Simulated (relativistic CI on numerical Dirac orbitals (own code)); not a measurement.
Computed by Dirac-Coulomb-Breit CI, KLI orbitals optimised for each configuration, a model potential for QED, unscaled Slater integrals (own radial code, finite nucleus).

The strongest absorption lines from the ground level of an ion, among the configurations computed and to levels below about 2780 eV (vacuum wavelength in nm, gf): 0.58324 (0.13), 0.78112 (0.83), 1.4981 (2), 3.0835 (1.6), 4.7420 (0.04).

(1) Which ion is it?
A. No66+
B. Cm60+
C. Th54+
D. Fl78+

## Answers

(1) A. No66+ has 36 electrons and the ground level 4s²4p⁶ ¹S0; the strongest line goes to 4s²4p⁵4d ³D°1. The pattern of lines fixes the number of electrons, and along that sequence the line energies rise steadily with the charge (about as its square where n changes within one kind of shell, about linearly where n is kept but much faster in heavy ions where fine structure, which grows about as Z⁴, sets the gap, and irregularly where shells cross), which fixes Z. Configurations outside the model, such as inner-shell arrays, can give stronger lines. At this charge energies of transitions that change n are usually good to better than 1 %, and those within a shell (Δn = 0) to a few per cent.

LS names give the leading component of a level, which can be under half, so a name can repeat, a term be missing and a line seem to break the LS rules.

Time and hardware: the calculation behind this took 1.6 s (wall time) on one thread of Intel Xeon Platinum 8375C (Ice Lake). The host was shared, so the time is rough.
